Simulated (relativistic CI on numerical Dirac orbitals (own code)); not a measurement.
# Bk LI: q coefficients and field-shift factors

These numbers are calculated, not measured: Dirac-Coulomb-Breit CI, KLI orbitals optimised for each configuration, derivatives by finite differences, unscaled Slater integrals, QED left out (own radial code, finite nucleus).

Configuration list (outside the closed core [Ar] 3d10): 4s2 4p6 4d10 4f, 4s2 4p6 4d9 4f2, 4s2 4p5 4d10 4f2, 4s2 4p6 4d10 5s, 4s2 4p6 4d10 5p, 4s 4p6 4d10 4f2, 4s2 4p6 4d9 4f 5s, 4s2 4p6 4d10 5d. Levels of other configurations are missing.

With x = (α/α₀)² − 1 an excitation energy changes as ω = ω₀ + qx; K = 2q/ω₀ is the relative enhancement. Terms are leading LS components, so labels can repeat. The field-shift factor is F = δν/δ⟨r²⟩ for the transition from the lowest level.

Lowest level 4s2 4p6 4d10 4f 2F°_5/2.

| Level | ω₀ (cm⁻¹) | q (cm⁻¹) | K | F (GHz/fm²) |
| --- | --- | --- | --- | --- |
| 4s2 4p6 4d10 4f 2F°_7/2 | 167778 | 157400 | 1.88 | 21.5 |
| 4s2 4p6 4d9 4f2 4F_3/2 | 2488419 | 32420 | 0.0261 | 137 |
| 4s2 4p6 4d9 4f2 4F_5/2 | 2489028 | 23470 | 0.0189 | 137 |
| 4s2 4p6 4d9 4f2 4G_7/2 | 2518768 | 25550 | 0.0203 | 138 |
| 4s2 4p6 4d9 4f2 2K_13/2 | 2537382 | 14490 | 0.0114 | 138 |
| 4s2 4p6 4d9 4f2 4H_9/2 | 2553714 | 19840 | 0.0155 | 137 |
| 4s2 4p6 4d9 4f2 4F_5/2 | 2563022 | 27930 | 0.0218 | 139 |
| 4s2 4p6 4d9 4f2 4I_11/2 | 2569929 | 17190 | 0.0134 | 138 |
| 4s2 4p6 4d9 4f2 4D_3/2 | 2593609 | 34870 | 0.0269 | 140 |
| 4s2 4p6 4d9 4f2 4G_7/2 | 2598436 | 25360 | 0.0195 | 140 |
| 4s2 4p6 4d9 4f2 4P_1/2 | 2615581 | 35780 | 0.0274 | 139 |
| 4s2 4p6 4d9 4f2 2H_9/2 | 2627022 | 23280 | 0.0177 | 141 |
| 4s2 4p6 4d9 4f2 4F_7/2 | 2646268 | 176000 | 0.133 | 157 |

At this charge energies of transitions that change n are usually good to better than 1 %, and those within a shell (Δn = 0) to a few per cent.
